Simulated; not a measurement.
Reaction (formal exchange of groups at the Si–F bond): `FCO[SiH2]F` + `FC1=C([SiH3])N1` → `FCO[SiH2][SiH3]` + `FC1=C(F)N1`

Program: an electronic-structure code. Geometries: PBE0-D4/def2-TZVP. ΔE: electronic, gas phase. CBS: MP2 limit from def2 TZ/QZ plus the TZ coupled-cluster correction, frozen cores. DFT in def2-TZVPP. B3LYP here is the variant with VWN-RPA as its local correlation; programs differ in this. One conformer a species, not always the lowest.

```csv
level,ΔE (kcal/mol),difference from CCSD(T)/CBS
PBE-D4,67.8,-10.5
r2SCAN-D4,75.5,-2.8
PBE0-D4,70.4,-7.9
B3LYP-D4,75.5,-2.8
ωB97X-V,73.0,-5.3
PBE,68.3,-10.0
r2SCAN,75.7,-2.6
PBE0,70.8,-7.5
B3LYP,76.2,-2.1
HF/def2-TZVPP,82.4,4.1
SCS-MP2/def2-TZVPP,81.1,2.8
CCSD/def2-TZVPP,77.5,-0.8
CCSD(T)/def2-TZVPP,77.0,-1.3
SCS-MP2/def2-QZVPP,82.0,3.7
HF/CBS(def2),83.2,4.9
MP2/CBS(def2),83.2,4.9
CCSD(T)/CBS,78.3,0
```

Largest T1 diagnostic among the species: 0.014.

From PBE to PBE0 (25 % exact exchange), in def2-TZVPP and without D4, ΔE moves by +2.5 kcal/mol.

CCSD(T)/CBS has its own doubt, a few kJ/mol and more with outer-core shells, so smaller differences from it don't rank the levels.

Wall times of runs on species here (6 to 12 atoms): PBE-D4/def2-TZVPP single point (4 runs), 1.9 to 3.5 s each; CCSD(T)/def2-TZVPP single point (4 runs), 96 s to 3.6 min each. They ran on 2 to 4 threads of Arm Neoverse N1 or Arm Neoverse V1. The hosts were shared, so the times are rough. The program was a development build.
